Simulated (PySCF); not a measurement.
An unknown is described by computed data only.

Formula: C4H7ClN2Si.

| Property | Result |
| --- | --- |
| Dipole | 3.65 D [CAM-B3LYP/def2-SVPD] |
| Polarisability | 93.3 au [CAM-B3LYP/def2-SVPD] |
| NMR, other nuclei | isotropic shieldings of nuclei other than C and H, by class: -107 (1 N), -33 (1 N), 346 (1 Si), 970 (1 Cl) ppm [GIAO PBE0/pcSseg-1] |
| Triplet | lowest triplet excitation (Tamm–Dancoff): 4.34 eV [TDA CAM-B3LYP/def2-SVPD] |
| Rotational structure | rotational constants A, B, C: 1.794, 1.054, 0.777 GHz [GFN2-xTB] |
| 13C NMR | chemical shifts (computed TMS as zero) by class: 169.8 (1 C), 120.6 (1 C), 34.3 (1 C), 3.8 (1 C) ppm [GIAO PBE0/pcSseg-1] |
| UV, strongest line | among the 8 lowest singlet transitions: S3 at 7.42 eV (167 nm, f = 0.104) [TDDFT CAM-B3LYP/def2-SVPD] |
| UV, first state | lowest singlet excitation: 5.11 eV (242 nm, f = 0.001) [TDDFT CAM-B3LYP/def2-SVPD] |

Gas-phase values; electronic properties from PySCF, density fitting. Levels stand in brackets. Geometry: GFN2-xTB, one conformer, isolated molecule. Each NMR value is the plain mean over a class of atoms that symmetry, rotation or inversion makes alike.

Question: Propose a structure and show how it fits.

Answer: Numbering: `[H]/[N:8]=[CH:7]\[CH2:6][Si@@H:4]([CH2:3][C:2]#[N:1])[Cl:5]`. Its formula, C4H7ClN2Si, gives 3 degrees of unsaturation: 0 rings and 3 π bonds in the structure found. 4 carbons fall into 4 classes; from least to most shielded: imine carbon [C7] (169.8 ppm), nitrile carbon [C2] (120.6 ppm), sp3 carbon bound to silicon [C6] (34.3 ppm), sp3 carbon bound to silicon [C3] (3.8 ppm). The other shieldings belong to: -107 ppm, imine nitrogen [N8]; -33 ppm, nitrile nitrogen [N1]; 346 ppm, chlorine-bound silicon [Si4]; 970 ppm, silicon-bound chlorine [Cl5]. The optimised geometry has point group C1 and is an asymmetric top. Structure: `[H]/N=C\C[Si@H](Cl)CC#N`. Computed isomers that give other values at the same levels: `C=NC[Si@@H](Cl)CC#N` (13C chemical shifts (computed TMS as zero) by class: 158.3 (1 C), 120.1 (1 C), 57.3 (1 C), 2.9 (1 C) ppm). The assignments are read from this structure; whether some other isomer fits the data as well wasn't checked. The mirror image fits equally.

Shape of the structure used: `[H]/[N:8]=[CH:7]\[CH2:6][Si@@H:4]([CH2:3][C:2]#[N:1])[Cl:5]`: C2–C3–Si4–Cl5 -172°, C3–Si4–C6–C7 -54°, Si4–C6–C7–N8 95°.

Wall times with 15 atoms in the input: PBE0/pcSseg-1 NMR shielding (2 runs), 33 to 70 s each; TDDFT CAM-B3LYP/def2-SVPD, 1.7 min. They ran on one thread of various Arm Neoverse and Intel Xeon processors. The times give a sense of scale, and aren't a controlled comparison. The hosts were shared with other jobs, which can slow a run.
